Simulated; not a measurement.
Am+, 94 electrons, occupied as [Rn] 5f7 7s0.5 7p0.5 (fractional occupations, a model configuration). All-electron calculation, Dirac Kohn-Sham, PBEsol, spin-unpolarised, spherical densities, point nucleus; open shells fill j = l - 1/2 first. Program: a radial shooting solver on a logarithmic mesh with Libxc functionals.

Spin-orbit splittings of the eigenvalues, e(l+1/2) - e(l-1/2), with zeta = 2 splitting/(2l+1) and mean radii in bohr:

shell	occ.	splitting (eV)	zeta (eV)	<r> j=l-1/2	<r> j=l+1/2
2p	6	4497	2998	0.04333	0.05398
3p	6	1045	696.6	0.1314	0.1505
3d	10	207.9	83.18	0.1295	0.1351
4p	6	276.9	184.6	0.3015	0.3389
4d	10	50.34	20.13	0.3342	0.3452
4f	14	13.48	3.851	0.3314	0.3367
5p	6	68.20	45.47	0.6494	0.7295
5d	10	10.12	4.050	0.8098	0.8381
5f	7	1.148	0.3280	1.330	1.385
6p	6	10.60	7.065	1.558	1.818
7p	0.5	0.9622	0.6414	4.595	5.242

Timing: the calculation behind this took 0.35 s of wall time on one thread of Arm Neoverse N1. The host was shared, so the time is rough.
